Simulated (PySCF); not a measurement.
PySCF input file for In2(mu-Cl)2(Cl)4 (Cl₆In₂), SMILES [Cl][In]([Cl])[Cl].[Cl][In]([Cl])[Cl] (of the two monomers; the molecule is their bridged dimer), neutral, multiplicity 1, IEF-PCM-ωB97X/def2-SVP. Geometry: B3LYP-D3(BJ)/def2-SVP. The isomer is the one that the SMILES or the coordinates give; other isomers of the formula were not compared. The def2 effective core potentials stand for the cores of In; spin–orbit coupling is left out.

```python
import numpy as np
from pyscf import gto, scf, dft
from pyscf.solvent import pcm

mol = gto.M(
    atom='''
    In    1.83621150    0.00000000   -0.00026627
    In   -1.83621150    0.00000000   -0.00026627
    Cl   -0.00000000    1.77077800   -0.00533618
    Cl    2.89433817    0.00000000   -2.08070015
    Cl    2.88122530    0.00000000    2.08680383
    Cl   -0.00000000   -1.77077800   -0.00533618
    Cl   -2.89433816    0.00000000   -2.08070015
    Cl   -2.88122530    0.00000000    2.08680383
    ''',
    basis='def2-SVP',
    ecp={'In': 'def2-svp'},
    charge=0,
    spin=0,
    max_memory=1600,
    verbose=3,
)
mf = dft.RKS(mol, xc='wb97x').density_fit(auxbasis='def2-universal-jkfit')
mf.grids.level = 3
mf.conv_tol = 1e-9
mf.max_cycle = 100
mf.kernel()
res = {}
for name, eps in {'water': 78.355, 'diethylether': 4.24, 'ethylethanoate': 5.9867}.items():
    s = mf.PCM()
    s.with_solvent.method, s.with_solvent.eps, s.with_solvent.lebedev_order = 'IEF-PCM', eps, 17
    s.kernel(mf.make_rdm1())
    res[name] = (s.e_tot, eps, s.dip_moment(), s.mo_energy, s.converged)
    print(f'{name}: electrostatic solvation free energy {(s.e_tot - mf.e_tot) * 627.509474:.3f} kcal/mol')
```

Log of the run:

```
converged SCF energy = -3141.01856281012

WARN: PCM is an experimental feature. It is still in testing.
Features and APIs may be changed in the future.

converged SCF energy = -3141.03528605468
Dipole moment(X, Y, Z, Debye): -0.00000,  0.00000, -0.01103
water: electrostatic solvation free energy -10.494 kcal/mol

WARN: PCM is an experimental feature. It is still in testing.
Features and APIs may be changed in the future.

converged SCF energy = -3141.02959145743
Dipole moment(X, Y, Z, Debye): -0.00000, -0.00000, -0.00984
diethylether: electrostatic solvation free energy -6.921 kcal/mol

WARN: PCM is an experimental feature. It is still in testing.
Features and APIs may be changed in the future.

converged SCF energy = -3141.03116693039
Dipole moment(X, Y, Z, Debye): -0.00000, -0.00000, -0.01018
ethylethanoate: electrostatic solvation free energy -7.909 kcal/mol
```

The calculation finished and met its thresholds.
